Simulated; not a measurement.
Stepwise reaction of `C[O][Ga]([F])[F]` with hydrogen sulfide, as a gas-phase model of exchange steps in deposition or etching. ΔE in kJ/mol.

Program: an electronic-structure code. Geometries: PBE0-D4/def2-TZVP. ΔE: electronic, gas phase. CCSD(T)/CBS adds triple-zeta CCSD(T) − MP2 to the extrapolated MP2 energy (def2 sets, frozen cores). This one scheme is used for every species. DFT in def2-TZVPP. B3LYP here is the variant with VWN-RPA as its local correlation; programs differ in this. For Ga outer-core shells are correlated without core-valence functions, which leaves a few kJ/mol of doubt a bond. Scalar relativity is left out up to krypton. One conformer a species, not always the lowest.

```csv
step,reaction,PBE-D4,B3LYP-D4,ωB97M-V,CCSD(T)/CBS
1,`C[O][Ga]([F])[F]` + H₂S → `C[O][Ga]([F])[SH]` + H–F,-24.3,-17.6,-17.3,-24.8
2,`C[O][Ga]([F])[SH]` + H₂S → `C[O][Ga]([SH])[SH]` + H–F,-11.6,-4.5,-3.6,-12.8
```

By hand: ΔE of the 2 steps together at CCSD(T)/CBS.

(-24.8) + (-12.8) = -37.6 kJ/mol, or -18.8 kJ/mol a step.

In ΔE each step is higher than the one before. All are downhill at CCSD(T)/CBS. PBE-D4 differs from CCSD(T)/CBS by 0.5 to 1.2 kJ/mol a step. Isolated molecules leave out the surface, adducts and barriers. Largest T1 diagnostic: 0.014.

Wall-clock times of runs on species here: PBE0-D4/def2-TZVP vibrational analysis (4 runs), 1.2 s to 5.2 min each. They ran on 2 to 4 threads of AMD EPYC 7R13 (where recorded), plus one NVIDIA H100 GPU for one of the runs. Some shared hosts and GPUs; development build.
